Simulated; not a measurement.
Fm4+, 96 electrons, occupied as [Rn] 5f(5/2: 6, 7/2: 3) 7p(1/2: 1, 3/2: 0) (not the ground configuration). Method: Dirac Kohn-Sham, PBE, spin-unpolarised, spherical densities, finite nucleus; Fermi nuclear charge, rms radius 5.89 fm (estimated from 0.836 A^(1/3) + 0.57 fm); computed with a radial shooting solver on a logarithmic mesh with Libxc functionals.

Unscreened Slater integrals over Kohn-Sham orbitals (cm^-1). Large and small components are both included. Empty in this configuration: 7p3/2.

integral,value
"F0(7p1/2,7p1/2)",66110
"F0(7p1/2,5f7/2)",83871
"G4(7p1/2,5f7/2)",4580.5
"F0(7p1/2,5f5/2)",84053
"G2(7p1/2,5f5/2)",4849.0
"F0(7p1/2,6p3/2)",79686
"G2(7p1/2,6p3/2)",7387.9
"F0(7p1/2,7p3/2)",62070
"G2(7p1/2,7p3/2)",31914
"F0(5f7/2,5f7/2)",196750
"F2(5f7/2,5f7/2)",99042
"F4(5f7/2,5f7/2)",65179
"F6(5f7/2,5f7/2)",48052
"F0(5f7/2,5f5/2)",198970
"F2(5f7/2,5f5/2)",100150
"F4(5f7/2,5f5/2)",65926
"G2(5f7/2,5f5/2)",99976
"G4(5f7/2,5f5/2)",65831
"G6(5f7/2,5f5/2)",48546
"F0(5f7/2,6p3/2)",148210
"F2(5f7/2,6p3/2)",62963
"G2(5f7/2,6p3/2)",36065
"G4(5f7/2,6p3/2)",27633
"F0(5f7/2,7p3/2)",75781
"F2(5f7/2,7p3/2)",15302
"G2(5f7/2,7p3/2)",4070.2
"G4(5f7/2,7p3/2)",3739.4
"F0(5f5/2,5f5/2)",201270
"F2(5f5/2,5f5/2)",101370
"F4(5f5/2,5f5/2)",66768
"F0(5f5/2,6p3/2)",149010
"F2(5f5/2,6p3/2)",62241
"G2(5f5/2,6p3/2)",34384
"G4(5f5/2,6p3/2)",26545
"F0(5f5/2,7p3/2)",75929
"F2(5f5/2,7p3/2)",14980
"G2(5f5/2,7p3/2)",3963.6
"G4(5f5/2,7p3/2)",3640.4
"F0(6p3/2,6p3/2)",128760
"F2(6p3/2,6p3/2)",70949
"F0(6p3/2,7p3/2)",72345
"F2(6p3/2,7p3/2)",22169
"G0(6p3/2,7p3/2)",4057.9
"G2(6p3/2,7p3/2)",5859.9
"F0(7p3/2,7p3/2)",58974
"F2(7p3/2,7p3/2)",32812

Run time: the run behind this took 0.27 s on one thread (processor not recorded).
